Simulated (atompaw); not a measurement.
## Pseudopotential generation for Ac (Z = 89): PAW (atompaw), PBE, scalar-relativistic.

Ac, PAW, made with atompaw 4.2.0.5 (PBE, scalar-relativistic). Core [Xe] 4f14 5d10, reference 5f0 6s2 6p6 6d1 7s1.5 7p0.5. Waves: 6s (bound): rc 1.90 bohr; 7s (bound): rc 3.00 bohr; 6p (bound): rc 2.40 bohr; 7p (bound): rc 2.80 bohr; 6d (bound): rc 3.00 bohr; 6d channel at 3.6 Ry: rc 3.00 bohr; 5f (bound, empty): rc 2.55 bohr; 5f channel at 1.55 Ry: rc 3.00 bohr. Local part: bessel scheme, radius 2.15 bohr. Core correction: smooth core density matched at 2.90 bohr. Augmentation charge: sinc compensation charge, radius 2.25 bohr; PAW radius 3.00 bohr; waves and projectors: custom rrkj vanderbiltortho.

All-electron outer shells of the reference configuration (PBE, scalar-relativistic, ld1.x):

```json
{"shell": "5p", "level (eV)": "-175.81", "outermost node (bohr)": "0.43", "outermost maximum (bohr)": "0.75"}
{"shell": "5d", "level (eV)": "-80.80", "outermost node (bohr)": "0.45", "outermost maximum (bohr)": "0.86"}
{"shell": "6s", "level (eV)": "-41.26", "outermost node (bohr)": "0.84", "outermost maximum (bohr)": "1.45"}
{"shell": "6p", "level (eV)": "-20.78", "outermost node (bohr)": "0.95", "outermost maximum (bohr)": "1.75"}
{"shell": "7s", "level (eV)": "-4.34", "outermost node (bohr)": "1.90", "outermost maximum (bohr)": "3.71"}
{"shell": "6d", "level (eV)": "-2.74", "outermost node (bohr)": "1.17", "outermost maximum (bohr)": "2.62"}
{"shell": "7p", "level (eV)": "-1.49", "outermost node (bohr)": "2.39", "outermost maximum (bohr)": "5.20"}
{"shell": "5f", "level (eV)": "-0.58", "outermost node (bohr)": "0.47", "outermost maximum (bohr)": "1.27"}
```

Question: Estimate the cutoffs (Ry, on a coarse ladder) from which the occupation-weighted sum of valence levels, in a spherical-Bessel basis at the reference potential, stays within 10 and 1 mRy of its value at 400 Ry.

Answer: 15 Ry and 25 Ry.

Question: What does a ghost test show?

Answer: No extra level below or beside the all-electron valence levels (s, p, d, f tested).

Question: Is the overlap operator S = 1 + Σ q|β⟩⟨β| positive definite (Bessel basis up to 400 Ry)?

Answer: Yes: its lowest eigenvalue is 0.07 (s channel).

Run time: the atompaw run behind this needed 46 s on one thread (processor not recorded).
